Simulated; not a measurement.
Compare A (`O=CS[SiH3]`) with its isomer B (`O[SiH2]C=S`).

Program: an electronic-structure code. Geometries: PBE0-D4/def2-TZVP. ΔE: electronic, gas phase. CBS: MP2 limit from def2 TZ/QZ plus the TZ coupled-cluster correction, frozen cores. Functionals use def2-TZVPP. Each species was taken in one conformer, which may not be the lowest.

Task: Which isomer does CCSD(T)/CBS put lower? Give the gap. (Best estimate.)

Result: the program gave: B, by 8.7 kcal/mol.

Task: Give E(B) − E(A) in kcal/mol with HF/def2-TZVPP, MP2/def2-TZVPP, PBE-D4, r2SCAN-D4, CCSD(T)/def2-TZVPP, CCSD/def2-TZVPP, ωB97M-V. (Estimate.)

Result: Computed: HF/def2-TZVPP -6.4, MP2/def2-TZVPP -7.8, PBE-D4 -0.4, r2SCAN-D4 -2.6, CCSD(T)/def2-TZVPP -7.6, CCSD/def2-TZVPP -8.2, ωB97M-V -5.8. None reverses the order clearly.

Task: Does the order hold for the free energy at 298.15 K (harmonic terms from PBE0-D4)? (Best estimate.)

Result: The calculation gave: Yes: G(B) − G(A) = -7.6 kcal/mol, for one conformer each.

Largest T1 diagnostic: 0.017.

From r2SCAN to r2SCAN0 (25 % exact exchange), in def2-TZVPP and without D4, E(B) − E(A) moves by −1.8 kcal/mol. At CCSD(T), def2-SVP lies +9.5 kcal/mol from the extrapolated value and def2-TZVPP +1.1 kcal/mol.

Wall-clock times of runs on species here (8 atoms): CCSD(T)/def2-SVP single point (2 runs), 2.5 to 3.6 s each; r2SCAN-D4/def2-TZVPP single point (2 runs), 6 to 7.5 s each; wB97M-V/def2-TZVPP single point (2 runs), 13 to 15 s each; PBE0-D4/def2-TZVP vibrational analysis (2 runs), 1.9 to 2.2 min each. They ran on 2 threads of Arm Neoverse V1. The hosts were shared, and the program was a development build.
